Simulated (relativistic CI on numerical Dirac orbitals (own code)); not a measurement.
# Lv⁴⁷⁺: sensitivity of the levels to the model

Base calculation: Dirac-Coulomb-Breit CI, KLI orbitals optimised for each configuration, a model potential for QED, unscaled Slater integrals.

Configurations in the expansion (outside the closed core [Kr] 4d10 4f14): 5s²5p⁶5d, 5s²5p⁶5f, 5s²5p⁵5d², 5s²5p⁶5g, 5s²5p⁵5d5f, 5s²5p⁶6s, 5s5p⁶5d², 5s²5p⁵5d5g, 5s²5p⁶6p, 5s5p⁶5d5f, 5s²5p⁵5d6s, 5s²5p⁶6d, 5p⁶5d³, 5p⁵5d⁴, 5p⁵5d³5f. Double excitations out of closed p, d and f shells are left out; levels of such configurations are missing from the list, as are those of other unlisted configurations, and high levels can miss mixing partners. These lack a partner that the ground configuration has and come out too high: 5s²5p⁵5d5g, 5s²5p⁵5d6s.

Variants: (1) QED terms removed; (2) non-relativistic limit. Shifts of the energy above 5s²5p⁶5d ²D3/2, in eV, for the lowest level and the first level of each name with at least 55 % of one term (blank where a level changes its place among those of its configuration and J or its character, or is not in the variant):

```
            Level     Base    Δ(1)     Δ(2)
   5s²5p⁶5d ²D3/2    0.000   0.000    0.000
   5s²5p⁶5d ²D5/2   51.944  -0.084  -51.944
 5s²5p⁵5d² ⁴D°1/2  179.143  +0.653  -22.420
 5s²5p⁵5d² ⁴G°9/2  229.284  +0.573  -68.173
5s²5p⁵5d² ²H°11/2  233.475  +0.573         
 5s²5p⁵5d² ²G°9/2  240.983  +0.572         
 5s²5p⁵5d² ²F°5/2  249.076  +0.478         
 5s²5p⁵5d² ²P°1/2  259.480  +0.575  -90.712
5s²5p⁵5d² ⁴G°11/2  280.914  +0.489         
  5s²5p⁶5f ²F°5/2  292.589  +0.163  -53.322
   5s²5p⁶6s ²S1/2  388.457  -1.280         
 5s²5p⁵5d5f ⁴G5/2  449.803  +0.703  -70.454
  5s²5p⁶6p ²P°1/2  450.202  -0.428         
 5s²5p⁵5d5f ⁴D1/2  460.767  +0.704  -74.066
```

At this charge energies of transitions that change n are usually good to better than 1 %, and those within a shell (Δn = 0) to a few per cent.

Ionisation energy from the two ground configurations alone: base 1891.01 eV.

LS names give the leading component of a level, which can be under half, so a name can repeat, a term be missing and a line seem to break the LS rules.

Time and hardware: 3 timed runs behind this took 1.3 to 1.8 s of wall time each, on one thread of Intel Xeon Platinum 8488C (Sapphire Rapids). The hosts were shared, so the times are rough.
